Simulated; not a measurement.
Values are calculated unless marked as measured or tabulated.
All-electron atom: Cf5+ in [Rn] 5f7 (the NIST ground configuration).

Code: a radial shooting solver on a logarithmic mesh with Libxc functionals. Model: Dirac Kohn-Sham, BLYP, spin-unpolarised, spherical densities, finite nucleus; open shells fill j = l - 1/2 first; Fermi nuclear charge, rms radius 5.84 fm (estimated from 0.836 A^(1/3) + 0.57 fm).

Energy parts (hartree):
part                       energy
total                 -33071.9864
kinetic                41981.9533
electron-nucleus      -86517.2683
Hartree                12001.6036
exchange-correlation    -538.2750

Orbitals (lengths in bohr, moments of r in powers of bohr; <r^-3> diverges for s and p1/2):
1s1/2: occ. 2; eigenvalue (hartree) -4967.849; <r> 0.01240
2s1/2: occ. 2; eigenvalue (hartree) -952.7806; <r> 0.05117
2p1/2: occ. 2; eigenvalue (hartree) -922.1937; <r> 0.04100
2p3/2: occ. 4; eigenvalue (hartree) -728.6423; <r> 0.05208; <r^-3> 44580
3s1/2: occ. 2; eigenvalue (hartree) -247.0841; <r> 0.1336
3p1/2: occ. 2; eigenvalue (hartree) -232.8124; <r> 0.1249
3p3/2: occ. 4; eigenvalue (hartree) -187.4828; <r> 0.1448; <r^-3> 11370
3d3/2: occ. 4; eigenvalue (hartree) -164.8728; <r> 0.1244; <r^-3> 2037
3d5/2: occ. 6; eigenvalue (hartree) -156.0291; <r> 0.1301; <r^-3> 1506
4s1/2: occ. 2; eigenvalue (hartree) -66.96161; <r> 0.2887
4p1/2: occ. 2; eigenvalue (hartree) -60.34284; <r> 0.2858
4p3/2: occ. 4; eigenvalue (hartree) -48.14873; <r> 0.3240; <r^-3> 3108
4d3/2: occ. 4; eigenvalue (hartree) -37.64035; <r> 0.3182; <r^-3> 529.9
4d5/2: occ. 6; eigenvalue (hartree) -35.45163; <r> 0.3293; <r^-3> 380.4
4f5/2: occ. 6; eigenvalue (hartree) -21.60899; <r> 0.3131; <r^-3> 97.65
4f7/2: occ. 8; eigenvalue (hartree) -21.00896; <r> 0.3184; <r^-3> 90.58
5s1/2: occ. 2; eigenvalue (hartree) -17.09600; <r> 0.5894
5p1/2: occ. 2; eigenvalue (hartree) -14.38872; <r> 0.6078
5p3/2: occ. 4; eigenvalue (hartree) -11.27217; <r> 0.6873; <r^-3> 791.4
5d3/2: occ. 4; eigenvalue (hartree) -7.28411; <r> 0.7524; <r^-3> 115.6
5d5/2: occ. 6; eigenvalue (hartree) -6.81563; <r> 0.7791; <r^-3> 81.69
5f5/2: occ. 6; eigenvalue (hartree) -2.43809; <r> 1.039; <r^-3> 12.20
5f7/2: occ. 1; eigenvalue (hartree) -2.36629; <r> 1.061; <r^-3> 11.11
6s1/2: occ. 2; eigenvalue (hartree) -4.23483; <r> 1.257
6p1/2: occ. 2; eigenvalue (hartree) -3.37987; <r> 1.370
6p3/2: occ. 4; eigenvalue (hartree) -2.79810; <r> 1.571; <r^-3> 143.7

The highest occupied level is 5f7/2 at -64.390 eV. The density falls to 0.001 e/bohr^3 at r = 3.12 bohr. Summed over all electrons, <r^2> = 42.20 bohr^2, which gives a Langevin (diamagnetic) susceptibility term of -33.4 x 10^-6 cm^3/mol.

The calculation behind this needed 0.19 s of wall time on one thread (processor not recorded).
